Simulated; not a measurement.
C2H9AsFGa, SMILES `[CH3][Ga-]([CH3])([F])[AsH3+]`, charge 0, multiplicity 1.

Question: Give a relaxed structure at PBE0-D4/def2-TZVP (the Gaussian-basis code of the program). (An estimate is asked.)

Answer: Computed: 
Cartesian coordinates in Å:
```
C -1.844 -0.191 -1.066
Ga -0.492 -0.459 0.335
C 0.846 -1.881 0.564
F -0.924 0.350 1.886
As 1.086 1.779 0.055
H -1.401 -0.229 -2.064
H -2.602 -0.976 -1.009
H -2.345 0.770 -0.939
H 1.513 -1.652 1.396
H 1.443 -2.020 -0.340
H 0.348 -2.829 0.782
H 2.015 2.004 1.222
H 0.320 3.071 0.194
H 2.039 2.263 -1.017
```
Point group Cs.
This is one stationary point; other conformers may exist.

Wall time of a run on this molecule: PBE0-D4/def2-TZVP vibrational analysis, 10 min. It ran on 8 threads of Intel Xeon at 2.5 GHz. Shared host; development build.
